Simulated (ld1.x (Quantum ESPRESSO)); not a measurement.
# Pseudopotential generation for neodymium: PAW, PBEsol, scalar-relativistic.

ld1.x (Quantum ESPRESSO) 7.5 input, shortened:

```
&input
   title='Nd', zed=60., rel=1, dft='PBESOL', iswitch=3,
   config='[Xe] 4f3 5d1 6s2 6p0'
 /
 &inputp
   pseudotype=3, lpaw=.true., tm=.true., lloc=-1, rcloc=2.40,
   nlcc=.true., rcore=1.45,
   which_augfun='GAUSS', rmatch_augfun=2.05
 /
6
5S  1  0   2.00   0.00  2.00  2.35  0.0
6S  2  0   2.00   0.00  2.00  2.35  0.0
5P  2  1   6.00   0.00  2.25  2.65  0.0
6P  3  1   0.00   0.00  2.25  2.65  0.0
5D  3  2   1.00   0.00  1.90  2.45  0.0
5D  3  2   0.00   0.18  1.90  2.45  0.0
 &test
   configts(1)='5s2 5p6 5d1 6s2 6p0'
 /
```

What the tests gave:

```json
{
 "Largest excitation error": "-100 meV (all-electron minus pseudo) for 5s2 5p6 5d0 6s0 6p0, out of 7 test configurations",
 "Lowest eigenvalue of the overlap operator": "-0.17 (p channel); it is negative, so in a basis up to 400 Ry S is not positive definite and the file is unfit for use"
}
```

The ghost test of this file was not conclusive. Its overlap operator is not positive definite in a basis up to 400 Ry (lowest eigenvalue p -0.17), so the file is unfit for use: the generalised eigenproblem breaks down once the basis is large enough, and its test numbers describe a broken file.

Generation and tests took about 6 s on one core of a shared server CPU.
